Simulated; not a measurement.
Energy profile

The step: SiF₄ ([F][Si]([F])([F])[F]) + CF₃ ([F][C]([F])[F]) → CF₄ ([F][C]([F])([F])[F]) + SiF₃ ([F][Si]([F])[F]); bonds formed: F1–C6; bonds broken: F1–Si2 (atoms numbered as in the saddle structure below).

```tsv
atom	x (Å)	y (Å)	z (Å)
F1	-0.5983	-0.1377	0.1752
Si2	-0.3738	0.4969	-1.5894
F3	0.7255	-0.5779	-1.9716
F4	-1.1147	0.8528	-2.9525
F5	0.3872	1.8180	-1.1608
C6	0.1305	-0.5487	1.6446
F7	0.1382	-1.8422	1.6856
F8	1.3190	-0.0397	1.6055
F9	-0.6134	-0.0215	2.5634
```

Electronic energies by CCSD(T) at an estimated basis limit (MP2 extrapolated from triple and quadruple zeta, plus CCSD(T) − MP2 in triple zeta), on PBE0-D4/def2-TZVP structures; CF7Si, doublet; no counterpoise correction; spin–orbit coupling, which lowers free halogen atoms and radicals such as OH and SH, is left out. Computed with an electronic-structure code (basis: def2-TZVPP and def2-QZVPP); correlated methods freeze the cores; orbitals are unrestricted. Extrapolation: Hartree–Fock as exp(−7.88 √X), correlation as X^−2.97.

**Question.** Give the profile in kJ/mol, counted from the separated reactants. (An estimate is asked for; the value comes from the calculation.)

**Answer.** Computed:
| point | kJ/mol |
| --- | --- |
| separated: SiF4 (linked as [F][Si]([F])([F])[F]; F1, Si2, F3, F4, F5; singlet) + CF3 (linked as [F][C]([F])[F]; C6, F7, F8, F9; doublet) | 0.0 |
| start structure | -3.0 |
| saddle | 298.3 |
| end structure | 142.9 |
| separated: CF4 (linked as [F][C]([F])([F])[F]; F1, C6, F7, F8, F9; singlet) + SiF3 (linked as [F][Si]([F])[F]; Si2, F3, F4, F5; doublet) | 147.4 |

T1 diagnostic: at most 0.018. ⟨S²⟩ of the unrestricted Hartree–Fock references: 0.75 to 0.80 (a pure state has 0.75). The unrestricted reference is spin-contaminated, which hurts MP2 most.

Radical steps of this kind take place in plasma deposition and etching.

For scale, one of the runs: CCSD(T)/def2-TZVPP, 290 basis functions, launched by `dft run in.yaml --threads 4 --pin off --events-out ev --progress --plain --max-ram 66560MiB --backend cuda --devices 0, --max-vram 37GiB`. The run took 53 s on 4 CPU threads of an AMD EPYC 7R13 and a share of one NVIDIA H100 (shared host), with 2.1 GiB of host memory at its peak.
